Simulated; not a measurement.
The europium ion Eu12+, configuration [Kr] 4d8 4f3 5s2 5d2 (not the ground configuration).

Method: scalar-relativistic Kohn-Sham, LDA (Slater exchange, Perdew-Wang correlation), spin-polarised, spherical densities, point nucleus; open shells are filled with parallel spins first (spin-orbit coupling, left out, can overturn this in heavy ions); computed with a radial shooting solver on a logarithmic mesh with Libxc functionals.

Energy parts (Ry):
| part | energy |
|---|---|
| total | -21560.9637 |
| kinetic | 23104.9065 |
| electron-nucleus | -51608.5618 |
| Hartree | 7391.9652 |
| exchange-correlation | -449.2737 |

Orbitals (lengths in bohr, moments of r in powers of bohr; r(90%) holds 90 % of the orbital's charge):
orbital  occ.  eigenvalue (Ry)  r(90%)   <1/r>      <r>
1s up       1        -3571.516  0.0404   70.18  0.02233
1s down     1        -3571.512  0.0404   70.18  0.02233
2s up       1        -603.0667   0.147   16.26  0.09517
2s down     1        -602.9532   0.147   16.26  0.09517
2p up       3        -539.6814   0.137   15.23  0.08392
2p down     3        -539.5889   0.137   15.23  0.08391
3s up       1        -147.9285   0.366   5.960   0.2497
3s down     1        -147.7276   0.366   5.965   0.2495
3p up       3        -128.2049   0.371   5.614   0.2480
3p down     3        -128.0012   0.371   5.619   0.2478
3d up       5        -101.8095   0.352   5.331   0.2258
3d down     5        -101.6113   0.351   5.335   0.2255
4s up       1        -44.09539   0.793   2.570   0.5544
4s down     1        -43.59166   0.794   2.567   0.5548
4p up       3        -37.42919   0.840   2.384   0.5816
4p down     3        -36.93424   0.842   2.380   0.5822
4d up       5        -28.12130   0.913   2.146   0.6158
4d down     3        -27.63470   0.915   2.141   0.6170
4f up       3        -17.79306    1.03   1.810   0.6623
4f down     0        -17.32161    1.04   1.806   0.6650
5s up       1        -17.86275    1.58   1.207    1.131
5s down     1        -17.50255    1.59   1.203    1.135
5d up       2        -12.40758    1.93  0.9782    1.363
5d down     0        -12.08507    1.95  0.9698    1.375

The highest occupied level is 5d up at -168.81 eV. The configuration is held as typed, so some empty levels lie below it. The density falls to 0.001 e/bohr^3 at r = 2.55 bohr. Spin moment in Bohr magnetons: 7. Summed over all electrons, <r^2> = 16.30 bohr^2, which gives a Langevin (diamagnetic) susceptibility term of -12.9 x 10^-6 cm^3/mol.

Time and hardware: the calculation behind this needed 0.24 s of wall time on one thread (processor not recorded).
